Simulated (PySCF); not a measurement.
C7H6N2.
Structure used (GFN2-xTB), in Å, numbered top down from 1:
```xyz
15
C7H6N2 angstrom
N     -2.591    2.049   -0.470
C     -1.967    1.172   -0.853
C     -1.182    0.053   -1.310
C     -0.731   -0.817   -0.125
C      0.186   -0.040    0.797
C      1.337   -0.698    1.474
C      1.662    0.067    0.460
C      2.564    0.619   -0.417
N      3.283    1.085   -1.184
H     -1.789   -0.534   -2.004
H     -0.310    0.437   -1.848
H     -0.211   -1.697   -0.511
H     -1.609   -1.153    0.433
H     -0.293    0.813    1.271
H      1.647   -1.349    2.254
```

Computed, not measured: PBE0/def2-SVPD in PySCF (dipole) on a GFN2-xTB geometry, gas phase.

Take the most abundant isotopes and a rigid rotor. The values belong to one conformer with, in the numbering `[N:1]#[C:2][CH2:3][CH2:4][C@H:5]1[CH:6]=[C:7]1[C:8]#[N:9]`, C2–C3–C4–C5 -64°, C3–C4–C5–C6 -144°.

**Question.** Give the principal moments of inertia and the rotational constants in cm⁻¹.

**Answer.** Ia = 189.76, Ib = 510.77, Ic = 601.76 u·Å²; 505379 MHz·u·Å²/I gives 2663, 989.4 and 839.8 MHz, that is A = 0.08883, B = 0.03300, C = 0.02801 cm⁻¹.

**Question.** What kind of rotor is it?

**Answer.** An asymmetric top: κ = (2 × 989.4 − 2663 − 839.8)/(2663 − 839.8) = -0.84.

**Question.** What does the inertial defect say?

**Answer.** Not planar: Δ = Ic − Ia − Ib = -98.78 u·Å². For a rigid frame Δ = −2 Σ m c², so Σ m c² = 49.39 u·Å² lies off the ab plane: 10.59 from hydrogen and 38.79 from heavier atoms. The atom farthest from that plane is 1.96 Å away.

**Question.** Give the other two planar moments, Paa and Pbb, and the rms extents of the mass along the axes.

**Answer.** Paa = Σ m a² = (Ib + Ic − Ia)/2 = 461.39 and Pbb = Σ m b² = (Ia + Ic − Ib)/2 = 140.38 u·Å². With the mass M = 118.05 u, the rms extents √(P/M) along a, b and c are 1.98, 1.09, 0.65 Å.

**Question.** Which types of transition are allowed, and where do some lines up to J = 3 fall?

**Answer.** The dipole components are |μa| = 0.71 D, |μb| = 4.51 D, |μc| = 2.35 D. Intensities carry the squares of the components, which stand as 0.02 : 1.00 : 0.27 (a : b : c). Some lines, for components of 0.1 D or more:

| type | branch | J(Ka,Kc) | MHz | lower level (cm⁻¹) |
| --- | --- | --- | --- | --- |
| a | Q | 2(1,1) ← 2(1,2) | 449 | 0.234 |
| b | R | 3(1,2) ← 2(2,1) | 685 | 0.416 |
| c | Q | 3(1,3) ← 3(0,3) | 1342 | 0.365 |
| b | Q | 3(1,2) ← 3(0,3) | 2239 | 0.365 |
| b | Q | 3(2,1) ← 3(1,2) | 4851 | 0.439 |
| c | Q | 2(2,1) ← 2(1,1) | 5021 | 0.249 |
| b | Q | 2(2,0) ← 2(1,1) | 5031 | 0.249 |
| a | R | 3(1,3) ← 2(1,2) | 5258 | 0.234 |
| a | R | 3(2,1) ← 2(2,0) | 5526 | 0.417 |
| c | R | 2(1,1) ← 1(0,1) | 5632 | 0.061 |
| b | Q | 3(2,2) ← 3(1,3) | 5700 | 0.409 |
| b | R | 3(1,3) ← 2(0,2) | 6791 | 0.183 |
| b | R | 2(2,1) ← 1(1,0) | 8829 | 0.122 |
| c | R | 2(2,0) ← 1(1,0) | 8839 | 0.122 |
| b | R | 3(2,2) ← 2(1,1) | 10509 | 0.249 |
| c | R | 3(2,1) ← 2(1,1) | 10557 | 0.249 |
| c | R | 3(2,2) ← 2(1,2) | 10958 | 0.234 |
| b | R | 3(2,1) ← 2(1,2) | 11006 | 0.234 |
| c | R | 3(3,0) ← 2(2,0) | 14227 | 0.417 |
| b | R | 3(3,0) ← 2(2,1) | 14237 | 0.416 |

**Question.** Estimate the classical rotational partition function at 25 K, 50 K and 100 K.

**Answer.** Point group C1, symmetry number σ = 1; q = (√π/σ)·√((kT/h)³/(ABC)), k/h = 20836.6 MHz/K: 14200 at 25 K, 40100 at 50 K, 113000 at 100 K.

GFN2-xTB frequencies: not computed here. Zero-point vibration and centrifugal distortion are left out. Quadrupole hyperfine structure (14N) is left out.

The TDDFT PBE0/def2-SVPD run behind this (15 atoms in its input) took 55 s of wall time on one thread of Intel Xeon Platinum 8375C, with a peak memory of 0.88 GiB. The host was shared with other jobs, which can slow a run.
